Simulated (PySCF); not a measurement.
Spectra and structures to be paired. Theory: TDDFT CAM-B3LYP/def2-SVPD, vertical, gas phase, core orbitals frozen in the response (PySCF 2.14.0, density-fitted response routines). Geometries: GFN2-xTB; one conformer of each isolated species. Triplets are in the Tamm–Dancoff approximation.

A. `C#C[Si@](F)(C#CC)SC`
B. `Cl[C@H]1[C@H]2C=C[C@@H]1C=C2`
C. `CC(=O)C#C[Si@@H](C)P`
D. `C#C[C@@H]1C[Si@@H](F)CC1=S`
E. `C#CC1=CS[C@H](F)C[SiH2]1`

Lowest singlet levels (six at most, fewer where fewer were computed) with oscillator strengths:

1. 4.72 eV (f 0.322); 5.27 eV (f 0.000); 5.67 eV (f 0.003); 5.85 eV (f 0.010); 6.14 eV (f 0.019); 6.37 eV (f 0.001); T1 3.01 eV
2. 5.01 eV (f 0.004); 5.71 eV (f 0.007); 5.82 eV (f 0.010); 5.90 eV (f 0.005); 6.13 eV (f 0.014); 6.21 eV (f 0.010); T1 4.75 eV
3. 5.08 eV (f 0.000); 6.23 eV (f 0.023); 6.69 eV (f 0.011); 6.89 eV (f 0.014); 7.18 eV (f 0.087); 7.20 eV (f 0.040); T1 3.50 eV
4. 4.01 eV (f 0.000); 4.80 eV (f 0.010); 5.38 eV (f 0.249); 6.28 eV (f 0.077); 6.34 eV (f 0.025); 6.62 eV (f 0.011); T1 3.47 eV
5. 2.49 eV (f 0.000); 5.48 eV (f 0.053); 5.54 eV (f 0.221); 5.64 eV (f 0.009); 6.14 eV (f 0.038); 6.25 eV (f 0.042); T1 2.04 eV

Question: Which spectrum belongs to which structure?

Answer: 1 = E, 2 = A, 3 = B, 4 = C, 5 = D.
- A: S1 at 5.01 eV, HOMO→LUMO (89%); Löwdin shares by element: HOMO sulfur 70%, carbon 10% or more, silicon 5%; LUMO carbon 29% or more, silicon 20%, sulfur 13% (atoms not listed hold the other 38%); HOMO -8.27 and LUMO -0.01 eV.
- B: S1 at 5.08 eV, HOMO→LUMO (98%); Löwdin shares by element: HOMO carbon 84% or more (atoms not listed hold the other 16%); LUMO carbon 65% or more (atoms not listed hold the other 35%); HOMO -8.10 and LUMO 0.38 eV; point group Cs, 1 of its 6 listed states under f = 0.0005.
- C: S1 at 4.01 eV, HOMO-1→LUMO (91%); Löwdin shares by element: HOMO phosphorus 56%, carbon 18% or more, silicon 9% (atoms not listed hold the other 17%); LUMO carbon 57% or more, oxygen 22% (atoms not listed hold the other 20%); HOMO -8.81 and LUMO -0.86 eV.
- D: S1 at 2.49 eV, HOMO→LUMO (98%); S1 has the pattern of n→π* at C=S; HOMO -7.85 and LUMO -1.19 eV.
- E: S1 at 4.72 eV, HOMO→LUMO (94%); Löwdin shares by element: HOMO carbon 47% or more, sulfur 31% (atoms not listed hold the other 22%); LUMO carbon 60% or more, sulfur 12% (atoms not listed hold the other 28%); HOMO -7.62 and LUMO -0.18 eV.
A and B have S1 within 0.08 eV of each other; their strongest listed levels stand at 6.13 eV (f 0.014) and 7.18 eV (f 0.087).

Timing: 5 timed runs behind this (TDDFT CAM-B3LYP/def2-SVPD; inputs of 15 to 17 atoms) took 84 s to 2.6 min of wall time each (median 2.3 min), on one thread of Arm Neoverse N1 (where recorded). Some hosts were shared with other jobs, which can slow a run.
